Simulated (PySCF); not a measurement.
Levels along the 29-electron series

One electron added to the closed shell [Ar] 3d10: EOM-EA-CCSD calculated with PySCF 2.14, two-component X2C-1e with screened spin-orbit coupling, each ion in its own even-tempered basis, [Ar] frozen, the virtual space cut to natural spinors and corrected at second order; no Breit or QED terms. Binding energy of 4s1/2 and energies of the other levels above it, in eV.

```
  ion  4s1/2 binding  4p1/2 − 4s1/2  4p3/2 − 4s1/2  NIST ionisation energy
Os⁴⁷⁺         2615.6         103.57         224.47        2615.5 ± 1.4 (s)
Ir⁴⁸⁺         2720.3         105.75         235.30        2720.4 ± 1.4 (s)
Pt⁴⁹⁺         2827.3         107.95         246.66        2827.8 ± 1.4 (s)
Au⁵⁰⁺         2937.7         111.47         259.83            2941 ± 1 (s)
Hg⁵¹⁺         3049.6         113.76         272.34        3049.9 ± 1.5 (s)
Tl⁵²⁺         3164.0         116.08         285.46        3164.7 ± 1.9 (s)
Pb⁵³⁺         3280.9         118.87         299.60          3282.1 ± 2 (s)
Bi⁵⁴⁺         3400.4         121.72         314.41        3401.8 ± 2.4 (s)
Rn⁵⁷⁺         3774.6         130.08         362.75            3777 ± 3 (s)
```

Problem. Estimate the missing row, At⁵⁶⁺.

Solution. The calculation gives 4s1/2 binding 3647.2; 4p1/2 − 4s1/2 127.12; 4p3/2 − 4s1/2 345.79. The NIST ionisation energy is 3649 ± 3 (s).

Each ion has its own basis, which adds noise of up to about 0.1 % of the binding energies along the series.

The 4p interval goes from 120.9 to 232.7 eV, as Z to the power 5.30; a hydrogen-like ion gives 4, and the power is higher where the screened charge Z − σ still grows faster than Z or where Zα is large.

NIST values marked (s) are semi-empirical, (t) theoretical.

Timing: 9 of the runs behind this (PySCF) took 10 to 15 s of wall time each (median 11 s), on one thread of various Arm Neoverse and Intel Xeon processors. The hosts were shared with other jobs. Work shared with other runs, such as the integrals, isn't counted.
